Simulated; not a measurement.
All-electron atom: Ra8+ in [Hg]. All-electron calculation, scalar-relativistic Kohn-Sham, LDA (Slater exchange, VWN5 correlation), spin-polarised, spherical densities, finite nucleus; Fermi nuclear charge, rms radius 5.7211 fm. Program: a radial shooting solver on a logarithmic mesh with Libxc functionals.

Radial electron density D(r) = 4 pi r^2 rho(r):

r (bohr)  D(r) (e/bohr)
0.00134           25.81
0.001787          37.09
0.002384          51.87
0.003179          69.99
0.004207          89.52
0.00561           108.6
0.007483          121.9
0.009981          125.1
0.01331           118.3
0.01761           110.8
0.02349           117.7
0.03133           144.6
0.04179           169.1
0.05529           160.9
0.07375           136.3
0.09836           145.9
0.1312            161.5
0.175             121.9
0.2315            96.71
0.3088            113.8
0.4118            85.37
0.5493            43.20
0.7268            33.02
0.9694            23.02
1.293             9.985
1.724             2.946
2.3              0.4777
3.043           0.02915
4.059         0.0003580

D(r) has 4 maxima, at r = 0.00936, 0.0453, 0.125, 0.314 bohr, and minima at 0.0185, 0.0799, 0.224 bohr, inside which lie 1.85, 10.91, 30.11 electrons.

Run time: the calculation behind this took 2 s of wall time on one thread (processor not recorded).
